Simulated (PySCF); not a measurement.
4-nitrophenolate, C₆H₄NO₃ (charge -1).
Numbering: `[O:1]=[N+:2]([O-:3])[c:4]1[cH:5][cH:6][c:7]([O-:8])[cH:9][cH:10]1` (hydrogens: H11 on C5; H12 on C6; H13 on C9; H14 on C10)

Geometry (PBE0-D3(BJ)/def2-SVP, Å), atoms numbered from 1 in this order:
```
atom  x, y, z in Å
O1     3.857    1.090   -0.040
N2     3.355   -0.029    0.070
O3     4.032   -1.057    0.017
C4     1.959   -0.139    0.260
C5     1.357   -1.408    0.408
C6     0.004   -1.519    0.593
C7    -0.885   -0.364    0.645
O8    -2.112   -0.461    0.808
C9    -0.204    0.916    0.487
C10    1.151    1.020    0.305
H11    2.007   -2.285    0.371
H12   -0.469   -2.499    0.710
H13   -0.836    1.808    0.521
H14    1.644    1.987    0.189
```

All values: PBE0/pcSseg-1 (PySCF, non-relativistic), on one gas-phase PBE0-D3(BJ)/def2-SVP geometry that isn't relaxed in the solvent. The solvent is an IEF-PCM continuum (Bondi radii, 1.10 Å for H, scaled by 1.2). Only the electrostatic response of the medium enters.

Gas phase at PBE0/pcSseg-1: HOMO -1.68 eV, LUMO 2.23 eV.

Problem. What does the continuum do to the energy and the frontier levels at PBE0/pcSseg-1 in methanol and acetonitrile?

Solution. 
```json
{"solvent": "methanol", "ε": "32.61", "E(solvent) − E(gas) (kJ/mol)": "-209.15", "polarisation term (kJ/mol)": "-213.59", "distortion of the solute (kJ/mol)": "4.44", "HOMO (eV)": "-5.54", "LUMO (eV)": "-1.63"}
{"solvent": "acetonitrile", "ε": "35.69", "E(solvent) − E(gas) (kJ/mol)": "-209.76", "polarisation term (kJ/mol)": "-214.24", "distortion of the solute (kJ/mol)": "4.48", "HOMO (eV)": "-5.55", "LUMO (eV)": "-1.64"}
```

The polarisation term is half the interaction of the solute with the surface charges that it induces; the rest is the cost of distorting the solute's density. The sum is the electrostatic part of solvation alone. From methanol to acetonitrile the lowering changes by a factor 1.00, Born's factor 1 − 1/ε by 1.00 and ε itself by 1.1.

Problem. Which radius a makes Born's formula ΔE = −(q²/2a)(1 − 1/ε) give the value in acetonitrile?

Solution. a = q²(1 − 1/ε)/(2|ΔE|) = 3.22 Å, with q = -1 e and |ΔE| = 0.0799 Eh; the farthest nucleus lies 3.21 Å from the centroid of the nuclei. The formula assumes a point charge at the centre of a sphere.

Problem. Which ESP-fitted charges (PBE0/pcSseg-1) respond most in acetonitrile (means over atoms taken as equivalent)?

Solution. 
| atoms | environment | gas (e) | solvent (e) | change |
| --- | --- | --- | --- | --- |
| O8 | aryloxide oxygen | -0.674 | -0.729 | -0.055 |
| H12/H13 | aromatic hydrogen | +0.140 | +0.167 | +0.027 |
| H11/H14 | aromatic hydrogen | +0.151 | +0.175 | +0.024 |
| N2 | nitro nitrogen | +0.740 | +0.760 | +0.020 |
| O1/O3 | nitro oxygen | -0.534 | -0.551 | -0.017 |
| C4 | aromatic carbon bearing nitrogen | -0.089 | -0.103 | -0.014 |
| C6/C9 | aromatic CH carbon | -0.411 | -0.423 | -0.012 |
| C7 | aromatic carbon bearing oxygen | +0.665 | +0.656 | -0.009 |

Problem. How do the nuclear quadrupole coupling constants eQVzz/h respond in acetonitrile?

Solution. 
```tsv
nucleus	Q (barn)	gas (MHz)	solvent (MHz)	η gas	η solvent
17O at O1	-0.0256	12.94	12.87	0.89	0.90
14N at N2	0.02044	-1.29	-1.36	0.21	0.19
17O at O3	-0.0256	12.94	12.87	0.89	0.90
17O at O8	-0.0256	10.06	9.64	0.18	0.28
```

On one thread, Arm Neoverse V1 (aarch64), no GPU, on a shared host, this took 29 s wall and 1.4 GiB of memory at its peak. This is the whole shielding run at PBE0/pcSseg-1 in acetonitrile, SCF included.
